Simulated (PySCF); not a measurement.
Spinor energies of Bh⁶⁵⁺ (bohrium, charge +65)

Start: [Kr] 4d6; 4d3/2 filled at m_j = -3/2, -1/2, +1/2, +3/2; 4d5/2 filled at m_j = +3/2, +5/2. Calculated with PySCF 2.14 in an uncontracted even-tempered set (15 s from 12 bohr⁻², ratio 2.8; 14 p from 16 bohr⁻², ratio 2.8; 9 d from 16 bohr⁻², ratio 2.8; 3 f from 63 bohr⁻², ratio 3): generalised Hartree-Fock with the X2C-1e Hamiltonian and a Gaussian nucleus; one run each with spin-orbit coupling (SO) switched off, then screened by Boettger's factors.

```json
{"spinor shell": "1s1/2", "electrons": "2", "ε, spin-free (eV)": "-174019.8", "ε, screened SO (eV)": "-173790.2", "weight of nominal j (screened SO)": "1.000", "rms radius, screened SO (bohr)": "0.0118"}
{"spinor shell": "2s1/2", "electrons": "2", "ε, spin-free (eV)": "-37957.7", "ε, screened SO (eV)": "-37879.5", "weight of nominal j (screened SO)": "1.000", "rms radius, screened SO (bohr)": "0.0483"}
{"spinor shell": "2p1/2", "electrons": "2", "ε, spin-free (eV)": "-30448.5", "ε, screened SO (eV)": "-36851.1", "weight of nominal j (screened SO)": "1.000", "rms radius, screened SO (bohr)": "0.0398"}
{"spinor shell": "2p3/2", "electrons": "4", "ε, spin-free (eV)": "-30448.5", "ε, screened SO (eV)": "-28474.9", "weight of nominal j (screened SO)": "1.000", "rms radius, screened SO (bohr)": "0.0515"}
{"spinor shell": "3s1/2", "electrons": "2", "ε, spin-free (eV)": "-12897.6", "ε, screened SO (eV)": "-12868.8", "weight of nominal j (screened SO)": "1.000", "rms radius, screened SO (bohr)": "0.123"}
{"spinor shell": "3p1/2", "electrons": "2", "ε, spin-free (eV)": "-10834.8", "ε, screened SO (eV)": "-12401.7", "weight of nominal j (screened SO)": "1.000", "rms radius, screened SO (bohr)": "0.116"}
{"spinor shell": "3p3/2", "electrons": "4", "ε, spin-free (eV)": "-10834.8", "ε, screened SO (eV)": "-10323.4", "weight of nominal j (screened SO)": "1.000", "rms radius, screened SO (bohr)": "0.138"}
{"spinor shell": "3d3/2", "electrons": "4", "ε, spin-free (eV)": "-9427.7", "ε, screened SO (eV)": "-9648.3", "weight of nominal j (screened SO)": "1.000", "rms radius, screened SO (bohr)": "0.118"}
{"spinor shell": "3d5/2", "electrons": "6", "ε, spin-free (eV)": "-9427.7", "ε, screened SO (eV)": "-9260.3", "weight of nominal j (screened SO)": "1.000", "rms radius, screened SO (bohr)": "0.124"}
{"spinor shell": "4s1/2", "electrons": "2", "ε, spin-free (eV)": "-5915.5", "ε, screened SO (eV)": "-5904.5", "weight of nominal j (screened SO)": "1.000", "rms radius, screened SO (bohr)": "0.256"}
{"spinor shell": "4p1/2", "electrons": "2", "ε, spin-free (eV)": "-5169.9", "ε, screened SO (eV)": "-5704.4", "weight of nominal j (screened SO)": "1.000", "rms radius, screened SO (bohr)": "0.251"}
{"spinor shell": "4p3/2", "electrons": "4", "ε, spin-free (eV)": "-5169.9", "ε, screened SO (eV)": "-4991.2", "weight of nominal j (screened SO)": "1.000", "rms radius, screened SO (bohr)": "0.288"}
{"spinor shell": "4d3/2", "electrons": "4", "ε, spin-free (eV)": "-4635.1", "ε, screened SO (eV)": "-4703.0", "weight of nominal j (screened SO)": "0.999", "rms radius, screened SO (bohr)": "0.271"}
{"spinor shell": "4d5/2", "electrons": "2", "ε, spin-free (eV)": "-4635.1", "ε, screened SO (eV)": "-4574.0", "weight of nominal j (screened SO)": "0.999", "rms radius, screened SO (bohr)": "0.280"}
```

```
   quantity     spin-free   screened SO
E (hartree)  -37931.08351  -38195.38137
        M_J             4             4
       ⟨J²⟩        20.000        20.001
       ⟨L²⟩         6.000        14.368
       ⟨S²⟩         6.000         3.014
```

Each row is a mean over spinors that exchange with the open shell spreads, by up to 31.930 eV (4p3/2).

Breit and QED terms are absent; they matter most for the inner s and p1/2 levels.

Densities and radii are taken from the X2C orbitals without a picture-change correction, which distorts them close to the nucleus.

Without spin-orbit coupling the j labels of p, d and f shells carry no meaning; the spin-free column gives the mean over the occupied spinors of each nl shell.

Cost: of two timed runs behind this, the shorter needed 10 s of wall time and the longer 23 s, on one thread of Arm Neoverse N1. The hosts were shared with other jobs, which can slow a run. Work shared with other runs, such as the integrals, isn't counted.
